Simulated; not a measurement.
Q: Successive ionisation energies (eV) of one element, from differences of total energies of ions in their ground configurations, starting at charge 88: 29275, 33350, 33811, 133548, 135508. All-electron calculation, scalar-relativistic Kohn-Sham, r2SCAN, spin-polarised, spherical densities, finite nucleus; open shells are filled with parallel spins first (spin-orbit coupling, left out, can overturn this in heavy ions); meta-GGA in the generalised Kohn-Sham scheme; Fermi nuclear charge, rms radius 5.7436 fm. Program: a radial shooting solver on a logarithmic mesh with Libxc functionals. Which element is it?

A: Neptunium (Z = 93). The first species listed is Np88+ in [He] 2s2 2p1, the last Np92+ in 1s1.

Cost: 5 timed runs behind this needed 0.02 to 0.06 s of wall time each (median 0.05 s), on one thread (processor not recorded).
